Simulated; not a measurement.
Basis-set extrapolation for C2H8AlN (PBE0-D4/def2-TZVP geometry, frozen core, the Gaussian-basis code of the program). Multiplicity 1, RHF reference.

```tsv
	def2-TZVPP	def2-QZVPP
HF	-376.818210	-376.831980
MP2 correlation	-0.658065	-0.701522
CCSD(T) correlation	-0.729353	not run
```

Energies in hartree. Use E(X) = E(∞) + A·exp(−7.88·√X) for Hartree–Fock and E(X) = E(∞) + B·X^(−2.97) for correlation, with X = 3 and 4, and add CCSD(T) minus MP2 of the smaller set to the MP2 limit.

Task: What is the CCSD(T) energy at the basis-set limit?

Result: HF limit: -376.831980 + (-0.013770) × 0.13774 = -376.83388. MP2 limit: -0.701522 + (-0.043457) × 0.74074 = -0.73371. Higher-order term: -0.729353 − (-0.658065) = -0.07129. Total: -377.63888 hartree, 57.3 kcal/mol below CCSD(T)/def2-TZVPP.

Wall times of runs on this molecule (12 atoms): PBE0-D4/def2-TZVPP single point, 3.6 s; CCSD(T)/def2-TZVPP single point, 4 min. They ran on 2 threads of Intel Xeon Platinum 8223CL. The hosts were shared, so the times are rough. The program was a development build.
